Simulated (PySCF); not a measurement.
Choosing a molecule for a target property.

All species are isolated and taken at one optimised geometry, non-relativistic unless stated; the electronic structure was computed with PySCF and density fitting.

Dipoles, sizes and rotational constants follow the conformer. The torsions of the flexible species, by atom-mapped SMILES:
- `[NH2:1][SiH2:2][CH:3]([F:4])[F:5]`: N1–Si2–C3–F4 57°, H–N1–Si2–C3 158°, H–N1–Si2–C3 -59°
- `[F:1][B:2]([F:3])[c:4]1[cH:5][cH:6][c:7]([Br:8])[cH:9][cH:10]1`: F1–B2–C4–C5 180°

(1) Wanted: electronic spatial extent ⟨r²⟩ about the centre of nuclear charge below 1000 bohr² (B3LYP/def2-SVPD) and smallest rotational constant above 0.5 GHz (PBE0-D3(BJ)/def2-SVP), at PBE0-D3(BJ)/def2-SVP geometries. Which candidate meets both?
A. `CC#[C][Ge@H]1[CH]=CC(C)=[CH]1`
B. `N[SiH2]C(F)F`
C. `FB(F)c1ccc(Br)cc1`
D. `[O+]#[C-]->[Ni](<-[AsH3])(<-[AsH3])<-[AsH3]`

(2) Wanted: static isotropic polarisability between 108 au and 140 au (B3LYP/def2-SVPD) and HOMO energy below -7 eV (B3LYP/def2-SVPD), at PBE0-D3(BJ)/def2-SVP geometries. Which candidate meets both?
A. `[O+]#[C-]->[Ni](<-[AsH3])(<-[AsH3])<-[AsH3]`
B. `N[SiH2]C(F)F`
C. `C[CH](C)[Ge]([Cl])([Cl])[Cl]`
D. `FB(F)C1=CC=C(Br)C=C1`
E. `CC#[C][Ge@H]1[CH]=CC(C)=[CH]1`

Answers

(1) B. Computed values:
```csv
species,electronic spatial extent ⟨r²⟩ about the centre of nuclear charge,smallest rotational constant
N[SiH2]C(F)F,585 bohr²,2.016 GHz
CC#[C][Ge@H]1[CH]=CC(C)=[CH]1,2105 bohr²,0.576 GHz
[O+]#[C-]->[Ni](<-[AsH3])(<-[AsH3])<-[AsH3],2575 bohr²,0.470 GHz
FB(F)c1ccc(Br)cc1,2883 bohr²,0.312 GHz
```

(2) C. Computed values:
```csv
species,static isotropic polarisability,HOMO energy
N[SiH2]C(F)F,50.8 au,-7.55 eV
FB(F)C1=CC=C(Br)C=C1,107.1 au,-7.32 eV
C[CH](C)[Ge]([Cl])([Cl])[Cl],108.8 au,-8.55 eV
CC#[C][Ge@H]1[CH]=CC(C)=[CH]1,125.6 au,-6.35 eV
[O+]#[C-]->[Ni](<-[AsH3])(<-[AsH3])<-[AsH3],153.4 au,-5.76 eV
```

Wall-clock times with 10 to 19 atoms in the input: TDDFT B3LYP/def2-SVPD (5 runs), 32 s to 13 min each; PBE0-D3(BJ)/def2-SVP geometry optimisation (4 runs), 28 s to 9 min each. They ran on one thread of various AMD EPYC and Arm Neoverse processors (where recorded). The times give a sense of scale, and aren't a controlled comparison. Some hosts were shared with other jobs.
